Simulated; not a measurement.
La V, 53 electrons, occupied as [Kr] 4d10 5s2 5p4 4f1 (not the ground configuration).

All-electron calculation, Dirac Kohn-Sham, PBE, spin-unpolarised, spherical densities, finite nucleus; open shells fill j = l - 1/2 first; Fermi nuclear charge, rms radius 4.855 fm. Program: a radial shooting solver on a logarithmic mesh with Libxc functionals.

Energy parts (eV):
total: -231116.82
kinetic: 247317.01
electron-nucleus: -560559.45
Hartree: 87650.15
exchange-correlation: -5524.53

Orbitals (lengths in bohr, moments of r in powers of bohr):
orbital  occ.  eigenvalue (eV)      <r^2>
1s1/2       2        -38749.60  0.0008538
2s1/2       2        -6193.759    0.01356
2p1/2       2        -5843.654   0.009958
2p3/2       4        -5430.457    0.01122
3s1/2       2        -1349.263    0.09280
3p1/2       2        -1201.595    0.08765
3p3/2       4        -1121.025    0.09527
3d3/2       4        -862.3664    0.07839
3d5/2       6        -845.1192    0.08057
4s1/2       2        -297.8921     0.4850
4p1/2       2        -243.6320     0.5205
4p3/2       4        -226.6191     0.5630
4d3/2       4        -137.7510     0.6812
4d5/2       6        -134.8153     0.6985
5s1/2       2         -72.3988      2.635
5p1/2       2         -57.2336      3.211
5p3/2       2         -54.5178      3.457
4f5/2       1         -37.1839      1.621
4f7/2       0         -36.9097      1.645
5d3/2       0         -33.2798      5.707
5d5/2       0         -32.9385      5.820
6s1/2       0         -28.1430      11.44
6p1/2       0         -23.4351      14.19
6p3/2       0         -22.7259      14.97

The highest occupied level is 4f5/2 at -37.184 eV. The density falls to 0.001 e/bohr^3 at r = 3.35 bohr. Summed over all electrons, <r^2> = 33.04 bohr^2, which gives a Langevin (diamagnetic) susceptibility term of -26.2 x 10^-6 cm^3/mol. The electron density at the nucleus is 3.517e+05 e/bohr^3.

The run behind this took 0.15 s (wall time) on one thread of Intel Xeon Platinum 8375C. The host was shared with other jobs, which can slow a run.
